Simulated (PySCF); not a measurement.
**Ionisation energy of Ra⁷⁷⁺ by level of theory**

Ra⁷⁷⁺ [Ne] 3s1 (2S) → Ra⁷⁸⁺ [Ne] (1S), as a difference of total energies. Calculation: PySCF 2.14, in an even-tempered Gaussian basis (16 s from 27 bohr⁻², ratio 2.5; 10 p from 35 bohr⁻², ratio 2.5; 4 d from 120 bohr⁻², ratio 2.7; 4 f from 190 bohr⁻², ratio 2.7); no relativity, point nucleus. Correlated levels: outer shells: 1s2 frozen; virtual orbitals above 40 to 60 times the deepest correlated orbital energy dropped. The calculations carry no spin-orbit coupling.

| method | ionisation energy (eV) |
| --- | --- |
| UHF | 9699.2 |
| MP2 (outer shells) | 9699.9 |
| SCS-MP2 (outer shells) | 9699.8 |
| CCSD (outer shells) | 9699.9 |
| CCSD(T) (outer shells) | 9699.9 |

The gap to the reference is mostly relativistic.

For comparison: 10890 ± 120 eV (theoretical estimate listed by NIST; NIST Atomic Spectra Database, ionization energies).
